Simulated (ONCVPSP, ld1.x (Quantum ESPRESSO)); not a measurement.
Pseudopotentials across the periodic table

Generated with ld1.x 7.5 (TM, RRKJ, ultrasoft, PAW), atompaw 4.2 or ONCVPSP 4.0.1. The cutoff is in Ry: for ld1.x and atompaw files where the sum of valence levels is converged to 10 mRy in a Bessel basis, for ONCV files where the hardest occupied wave has 1 mHa per electron of residual kinetic energy. The error is the largest all-electron minus pseudo excitation energy over each file’s own test configurations (ionisations up to +4, promotions, holes and added fractions of an electron), all of which were solved. The labels leave out finer settings (local radius, basis sizes, second energies), which also bear on the numbers. Spin-polarised tests are not counted. The rows are a selection from randomly drawn settings: files with unsolved tests, undetermined cutoffs or missed reference levels are left out.

A true bound ghost makes a file unfit for plane-wave use even where its test errors are small: the radial tests pick states by their node count and pass the ghost by.

| element | potential | cutoff (Ry) | largest error (meV) | bound ghosts |
| --- | --- | --- | --- | --- |
| Fe | ONCV, LDA (Perdew-Wang 92), scalar-relativistic, rc 1.40/1.10/1.10 (spd), local smoothed, core correction yes, reference 3s2 3p6 3d6 4s2, qcut 9.7/14.8/11.4, projectors 2/2/2 | 138 | -3.2 | none |
| I | TM, PBE, scalar-relativistic, rc 1.70/2.15/0.90 (spd), local d, core correction yes, reference 4d10 5s2 5p5 | 140 | -366 | s, p |
| Lu | PAW, PBE, scalar-relativistic, rc 1.80/2.20/3.40/1.20 (spdf), local smoothed, core correction yes, reference 4f14 5s2 5p6 5d1 6s0.5 6p0 | 140 | -54 | none |
| Tl | TM, PW91, scalar-relativistic, rc 1.70/3.05 (sp), local s, core correction yes, reference 6s2 6p0.5 | 30 | -321 | none |
| Po | TM, PBE, scalar-relativistic, rc 1.90/1.95/1.25 (spd), local p, core correction no, reference 5d10 6s1.75 6p4.25 | 90 | -182 | none |
| Cf | ONCV, PW91, scalar-relativistic, rc 2.05/2.05/2.35/1.50 (spdf), local smoothed, core correction yes, reference 5f9 6s2 6p6 6d1 7s2, qcut 4.9/7.2/4.1/12.9, projectors 2/2/2/1 | 116 | -97 | s |

(1) Fill in the row for Re: ONCV, PBEsol, scalar-relativistic, rc 2.00/1.70/1.75/0.75 (spdf), local f, core correction yes, reference 4f14 5s2 5p6 5d5 6s1, qcut 6.4/6.8/6.4/23, projectors 2/1/2/0.

(2) Fill in the row for Cm: ONCV, revPBE, scalar-relativistic, rc 2.45/2.35/3.55/1.60 (spdf), local smoothed, core correction no, reference 5f6 6s2 6p6 6d2 7s2, qcut 5.5/6.9/4.8/9.4, projectors 2/3/1/3.

## Answers

(1) cutoff 480 Ry, largest error +177 meV, bound ghosts: s, p, d.

(2) cutoff 80 Ry, largest error +23 meV, bound ghosts: none.

Run times: 8 timed runs behind this took 2.7 to 9.5 s of wall time each (median 5 s), on one thread (processor not recorded).
